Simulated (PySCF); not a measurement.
NICS in isomers of C6H9PS.

NICS = −σ at a ghost point: NICS(0) at the centroid of the ring atoms, NICS(1) 1 Å to either side along the normal of their mean plane, zz for the tensor component along that normal. Level: GIAO PBE0/pcSseg-1 (PySCF, non-relativistic, gas phase) on the GFN2-xTB geometries, one conformer each. Atom numbers follow the mapped SMILES.

Question: Order these rings by mean NICS(1)zz, lowest (most negative) first (ppm).
A. ring C3–S4–C5–P6–C7 in `[CH3:1][CH2:2][c:3]1[s:4][cH:5][p:6][c:7]1[CH3:8]`
B. ring C4–C5–P6–C7–S8 in `[CH3:1][CH:2]([CH3:3])[c:4]1[cH:5][p:6][cH:7][s:8]1`
C. ring C3–C4–C5–C6–P7 in `[CH3:1][CH2:2][C:3]1=[CH:4][CH:5]=[CH:6][P@H:7]1=[S:8]`
D. ring P3–C5–C6–C7–C8 in `[CH2:1]=[CH:2][P:3]1(=[S:4])[CH2:5][CH:6]=[CH:7][CH2:8]1`
E. ring C4–C5–C6–C7–S8 in `[CH3:1][P:2]([CH3:3])[c:4]1[cH:5][cH:6][cH:7][s:8]1`
F. ring C2–P3–C4–C6–S8 in `[CH3:1][c:2]1[p:3][c:4]([CH3:5])[c:6]([CH3:7])[s:8]1`

Answer: E (-27.0), B (-25.9), A (-23.5), F (-19.8), D (-1.9), C (0.0).

```
           SMILES                                                     ring  NICS(0)  NICS(1)  NICS(1)zz  HOMA  rms pucker (Å)  ring atoms with four or more neighbours
     CP(C)c1cccs1        5-membered ring with S; formal bonds all aromatic    -12.4    -11.5      -27.0  0.80            0.00                                        0
     CC(C)c1cpcs1  5-membered ring with P and S; formal bonds all aromatic    -11.5    -11.4      -25.9  0.77            0.00                                        0
       CCc1scpc1C  5-membered ring with P and S; formal bonds all aromatic    -10.6    -10.7      -23.5  0.72            0.00                                        0
   Cc1pc(C)c(C)s1  5-membered ring with P and S; formal bonds all aromatic     -9.2     -9.7      -19.8  0.68            0.00                                        0
  C=CP1(=S)CC=CC1  5-membered ring with P; formal bonds 1 double, 4 single     -2.2     -2.7       -1.9     –            0.12                                        3
CCC1=CC=C[P@H]1=S  5-membered ring with P; formal bonds 2 double, 3 single     -0.2     -2.8        0.0     –            0.01                                        1
```

NICS(0) gives the same order. The isotropic NICS(1) gives another order. Over the 4 rings with a HOMA value its correlation coefficient with NICS(1)zz is -0.97. HOMA uses Krygowski's 1993 parameters; it is left out where a ring has a four-coordinate atom, a triple bond, no multiple bond or a kind of bond without parameters. NICS(1) and NICS(1)zz are means over the two faces.

Timing: 6 timed runs behind this (PBE0/pcSseg-1 NMR shielding; inputs of 17 atoms) took 31 s to 1.9 min of wall time each (median 87 s), on one thread of Arm Neoverse V1 or Arm Neoverse V2 (where recorded). Some machines were shared, so the times are rough.
